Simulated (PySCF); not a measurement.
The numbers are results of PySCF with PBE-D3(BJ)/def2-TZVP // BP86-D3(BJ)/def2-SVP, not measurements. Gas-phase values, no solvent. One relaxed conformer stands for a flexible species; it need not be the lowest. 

Reference species: [Zn(CH3)(N(CH3)2)] (neutral, multiplicity 1).

```json
{
  "charge on the central atom (Mulliken)": "0.18 e",
  "coordination_number": "2"
}
```

Changed species: [Zn(CH3)2] (0 of 2 CH3 replaced by N(CH3)2; the reference has 1 of 2 CH3 replaced by N(CH3)2).

Task: What does the change do to the charge on the central atom (Mulliken) and coordination number?

Result: the charge on the central atom (Mulliken) increases by 0.13 e, to 0.31 e; the coordination number is nearly the same.
